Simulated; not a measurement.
Values are calculated unless marked as measured or tabulated.
The phosphorus ion P2+, 13 electrons, occupied as [Ne] 3s2 3p0.75 3d0.25 (fractional occupations, a model configuration). Level of theory: non-relativistic Kohn-Sham, BP86, spin-unpolarised, spherical densities, point nucleus (a radial shooting solver on a logarithmic mesh with Libxc functionals).

Local quantities along the radius. ELF = 1/(1 + alpha^2) is the electron localisation function; alpha = (tau - tau_W)/tau_unif compares the Pauli kinetic energy density with that of the uniform gas.

```
   r/bohr * ELF (the largest magnitude, 1, reaches the edge; | marks zero)
 0.007075 |                                                      *
  0.00914 |                                                      *
  0.01171 |                                                      *
  0.01501 |                                                      *
  0.01939 |                                                      *
  0.02484 |                                                      *
  0.03209 |                                                      *
  0.04113 |                                                      *
   0.0527 |                                                      *
  0.06808 |                                                     *
  0.08724 |                                                  *
   0.1127 |                                     *
   0.1444 |                 *
   0.1851 |           *
    0.239 |                     *
   0.3063 |                                      *
   0.3957 |                                              *
   0.5071 |                                              *
   0.6498 |                                        *
   0.8394 |             *
    1.076 |    *
    1.389 |                       *
     1.78 |                                            *
    2.282 |                                     *
    2.947 |           *
    3.777 |*
    4.879 *
    6.252 *
    8.012 *
```

On this mesh the ELF has minima near r = 0.19, 1.1 bohr, which separate the shells, and maxima near 0.45 (0.87), 1.8 (0.81).

The run behind this needed 0.09 s (wall time) on one thread (processor not recorded).
